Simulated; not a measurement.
Cost and result up the ladder for Me2Al(BH4) (C₂H₁₀AlB) (14 atoms). The state is a singlet with charge 0. Geometry: r2SCAN-D4/def2-SVP.

```xyz
14

Al    0.025    0.177    0.026
C     0.683    0.708    1.780
C    -0.395    1.350   -1.470
H     0.804   -1.315   -0.530
B    -0.275   -1.969   -0.296
H    -1.149   -1.145    0.156
H     0.864   -0.153    2.443
H     1.629    1.273    1.704
H    -0.032    1.376    2.293
H     0.492    1.921   -1.796
H    -0.772    0.799   -2.347
H    -1.158    2.099   -1.196
H    -0.684   -2.370   -1.360
H    -0.031   -2.750    0.593
```

The program on 4 threads of Arm Neoverse V2 on a shared host. Times are rough, and most runs start from the orbitals of an earlier one. CAM-B3LYP-D4/def2-TZVP serves as the yardstick here, not as an exact answer. Differences are given only for rows in sets of like size (and for xTB, whose basis is part of the method), since another set adds its own error. Binding counts from free atoms at the same level (Al doublet, C triplet, H doublet, B doublet; other spins of the atoms weren't run), without zero-point energy or a counterpoise term.

HSE06 is defined as in plane-wave codes, on full-range PBE exchange. Correlated methods freeze 8 core orbitals.

Correlated methods converge slowly with the basis.

```
                          level  functions  wall time  binding energy per atom (eV)  difference from CAM-B3LYP-D4/def2-TZVP (eV)
                      HF/STO-3G         34      0.1 s                          3.85                                            –
               PBE0-D4/def2-SVP        110     0.75 s                          3.58                                            –
                PBE-D4/def2-SVP        110      0.8 s                          3.59                                            –
               PBE-D4/def2-TZVP        190      1.2 s                          3.58                                         0.00
                  MP2/def2-TZVP        190      1.5 s                          3.44                                        -0.14
             HSE06-D4/def2-TZVP        190      1.6 s                          3.56                                        -0.02
         CAM-B3LYP-D4/def2-TZVP        190      1.8 s                          3.58                                         0.00
              PBE-D4/def2-TZVPD        244      2.3 s                          3.58                                         0.00
PBE0-D4/def2-TZVP (with forces)        190      2.4 s                          3.56                                        -0.02
            r2SCAN-D4/def2-TZVP        190      2.5 s                          3.58                                         0.00
           r2SCAN0-D4/def2-TZVP        190      2.8 s                          3.56                                        -0.02
           r2SCANh-D4/def2-TZVP        190      2.8 s                          3.57                                        -0.01
           r2SCAN-D4/def2-TZVPD        244      3.8 s                          3.58                                         0.00
             CCSD(T)/def2-TZVPP        275      8 min                          3.49                                        -0.08
```
